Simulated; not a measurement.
Reactions of C3H6O3, SMILES `CC(O)(O)C=O`.

Gas-phase electronic energies from the program, PBE0-D4/def2-TZVP geometries. CBS: MP2 limit from def2 TZ/QZ plus the TZ coupled-cluster correction, frozen cores. This one scheme is used for every species, atoms too. For atomizations the MP2-based limit and the directly extrapolated one differ by several kJ/mol either way, and by 10 to 25 for some Ge, Se and Sn compounds, so smaller differences from it don't rank the levels. DFT in def2-TZVPP. Open shells (•) are unrestricted, without spin–orbit coupling. Spin–orbit coupling would lower the free atoms: a little for C, O. One conformer a species, not always the lowest.

```
                                                   reaction  CCSD(T)/CBS(def2) (kcal/mol)
                         `CC(O)(O)C=O` → 3 C• + 6 H• + 3 O•                        1181.4
                                `CC(O)(O)C=O` → `COC(O)C=O`                             ?
                  `CC(O)(O)C=O` + H–F → `CC(O)(F)C=O` + H₂O                          -0.1
                                 `CC(O)(O)C=O` → `C1OCOCO1`                             ?
`CC(O)(O)C=O` + `C1N[SiH2]O1` → `O=CN1CO[SiH2]1` + `CC(O)O`                         -12.3
                  `CC(O)(O)C=O` + H–F → `CC(O)(O)F` + `C=O`                           5.4
                  `CC(O)(O)C=O` + `BS` → `BSC=O` + `CC(O)O`                           0.7
                  `CC(O)(O)C=O` + H₂S → `CC(O)(O)S` + `C=O`                          11.2
```

(1) Fill in the missing values. (Estimate.)

Largest T1 diagnostic: 0.018, for `BSC=O`.

Results:

(1) The program gave: `CC(O)(O)C=O` → `COC(O)C=O`: +16.0 kcal/mol; `CC(O)(O)C=O` → `C1OCOCO1`: +22.1 kcal/mol.

Wall times of runs on species here (2 to 12 atoms): PBE0-D4/def2-TZVPP single point (15 runs), 0.15 to 4.2 s each on 2 to 4 threads; CCSD(T)/def2-TZVPP single point (15 runs), 0.25 s to 5.5 min each on 2 to 4 threads, plus one NVIDIA H100 GPU for one of the runs. They ran on various AMD EPYC and Arm Neoverse processors (where recorded). Some hosts and some GPUs were shared, so the times are rough. The program was a development build.
